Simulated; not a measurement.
Species: Ac2+. Configuration: [Rn] 7s1.

Calculated with a radial shooting solver on a logarithmic mesh with Libxc functionals: Dirac Kohn-Sham, LDA (Slater exchange, Perdew-Zunger correlation), spin-unpolarised, spherical densities, point nucleus.

Energy parts (eV):
part                       energy
total                  -701299.30
kinetic                 845637.70
electron-nucleus      -1797399.68
Hartree                 262350.48
exchange-correlation    -11887.80

Orbitals (lengths in bohr, moments of r in powers of bohr; r(90%) holds 90 % of the orbital's charge):
1s1/2: occ. 2; eigenvalue (eV) -106825.2; <r^2> 0.0002871; r(90%) 0.0264
2s1/2: occ. 2; eigenvalue (eV) -19712.33; <r^2> 0.004255; r(90%) 0.0938
2p1/2: occ. 2; eigenvalue (eV) -18989.24; <r^2> 0.002952; r(90%) 0.0815
2p3/2: occ. 4; eigenvalue (eV) -15741.19; <r^2> 0.004122; r(90%) 0.0945
3s1/2: occ. 2; eigenvalue (eV) -4924.721; <r^2> 0.02753; r(90%) 0.228
3p1/2: occ. 2; eigenvalue (eV) -4596.479; <r^2> 0.02481; r(90%) 0.220
3p3/2: occ. 4; eigenvalue (eV) -3854.909; <r^2> 0.03100; r(90%) 0.245
3d3/2: occ. 4; eigenvalue (eV) -3328.316; <r^2> 0.02336; r(90%) 0.219
3d5/2: occ. 6; eigenvalue (eV) -3175.290; <r^2> 0.02501; r(90%) 0.226
4s1/2: occ. 2; eigenvalue (eV) -1233.142; <r^2> 0.1289; r(90%) 0.484
4p1/2: occ. 2; eigenvalue (eV) -1087.011; <r^2> 0.1291; r(90%) 0.488
4p3/2: occ. 4; eigenvalue (eV) -896.7786; <r^2> 0.1578; r(90%) 0.539
4d3/2: occ. 4; eigenvalue (eV) -662.0371; <r^2> 0.1589; r(90%) 0.551
4d5/2: occ. 6; eigenvalue (eV) -626.7829; <r^2> 0.1682; r(90%) 0.566
4f5/2: occ. 6; eigenvalue (eV) -318.8323; <r^2> 0.1666; r(90%) 0.587
4f7/2: occ. 8; eigenvalue (eV) -309.9516; <r^2> 0.1714; r(90%) 0.595
5s1/2: occ. 2; eigenvalue (eV) -275.8761; <r^2> 0.5707; r(90%) 1.01
5p1/2: occ. 2; eigenvalue (eV) -220.7729; <r^2> 0.6275; r(90%) 1.07
5p3/2: occ. 4; eigenvalue (eV) -177.7931; <r^2> 0.7702; r(90%) 1.18
5d3/2: occ. 4; eigenvalue (eV) -97.6289; <r^2> 1.016; r(90%) 1.38
5d5/2: occ. 6; eigenvalue (eV) -91.4195; <r^2> 1.081; r(90%) 1.43
6s1/2: occ. 2; eigenvalue (eV) -54.5949; <r^2> 2.834; r(90%) 2.26
6p1/2: occ. 2; eigenvalue (eV) -39.1533; <r^2> 3.584; r(90%) 2.57
6p3/2: occ. 4; eigenvalue (eV) -32.1539; <r^2> 4.531; r(90%) 2.89
6d3/2: occ. 0; eigenvalue (eV) -14.8591; <r^2> 9.249; r(90%) 4.22
6d5/2: occ. 0; eigenvalue (eV) -14.2815; <r^2> 9.872; r(90%) 4.36
7s1/2: occ. 1; eigenvalue (eV) -14.9440; <r^2> 15.00; r(90%) 5.19
7p1/2: occ. 0; eigenvalue (eV) -11.2979; <r^2> 20.32; r(90%) 6.05
7p3/2: occ. 0; eigenvalue (eV) -10.0759; <r^2> 24.31; r(90%) 6.59

The highest occupied level is 7s1/2 at -14.944 eV. The density falls to 0.001 e/bohr^3 at r = 4.53 bohr. For comparison, the ionisation energy in NIST's Atomic Spectra Database is 17.44 eV (semi-empirical). In exact Kohn-Sham theory the highest level is minus the ionisation energy, but local and semilocal functionals leave it too shallow, through self-interaction and a potential that decays too fast; potentials with the right tail come closer.

Beside tabulated values, note that spin-unpolarised runs miss the spin-polarisation part of the exchange energy of open shells.

Time and hardware: the run behind this took 0.21 s of wall time on one thread (processor not recorded).
